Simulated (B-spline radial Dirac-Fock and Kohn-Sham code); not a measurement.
**Cm⁸⁴⁺: scattering cross sections and density moments**

System: the Cm⁸⁴⁺ ion in the configuration 1s2 2s2 2p6 3s2.

The run's input, task.json:

```json
{"items": [{
  "Z": 96,
  "q": 84,
  "cfg": [[1, 0, 2], [2, 0, 2], [2, 1, 6], [3, 0, 2]],
  "A": 247,
  "rrms": 5.8153,
  "do": ["scatter"],
  "s": [0.0, 0.09, 0.11, 0.13, 0.15, 0.18, 0.21, 0.26, 0.3, 0.36, 0.43, 0.52, 0.62, 0.74, 0.88, 1.05, 1.25, 1.49, 1.78, 2.13, 2.54, 3.03, 3.61],
  "pz": [0, 0.1, 0.2, 0.3, 0.4, 0.5, 0.6, 0.8, 1.0, 1.2, 1.4, 1.6, 1.8, 2.0, 2.5, 3.0, 4.0, 5.0, 7.0, 10.0, 15.0, 20.0, 30.0, 40.0, 60.0, 100.0],
  "hv_scatter": [2000, 5000, 8047.8, 30000, 50000, 100000, 200000, 1000000]
}]}
```

Run with: `python xray_run.py task.json out`

Method: Dirac-Fock densities. Computed with a B-spline atomic structure program.

* Sum of ⟨r⟩: 0.6803 bohr
* Sum of ⟨r²⟩: 0.06281 bohr²
* Sum of ⟨1/r⟩: 525.62 per bohr
* Langevin diamagnetic susceptibility: -0.0497 × 10⁻⁶ cm³/mol
* Lamb shielding (α²/3)Σ⟨1/r⟩: 9330 ppm

Coherent scattering is the Thomson cross section weighted by f₀², without anomalous dispersion; incoherent scattering is Klein-Nishina weighted by S. The Lamb formula is the non-relativistic shielding expression. Electron correlation is left out. A dash stands where the photon energy is too low for the impulse approximation behind that column.

```
hν (keV)  coherent (b)  incoherent (b)  incoherent per electron (b)
       2         95.70               –                            –
       5         95.20               –                            –
  8.0478         94.27               –                            –
      30         78.59               –                            –
      50         60.87               –                            –
     100         32.33           2.562                        0.213
     200         12.32           3.197                        0.266
    1000        0.7907           2.367                        0.197
```

Incoherent scattering overtakes coherent scattering between 200 and 1000 keV.
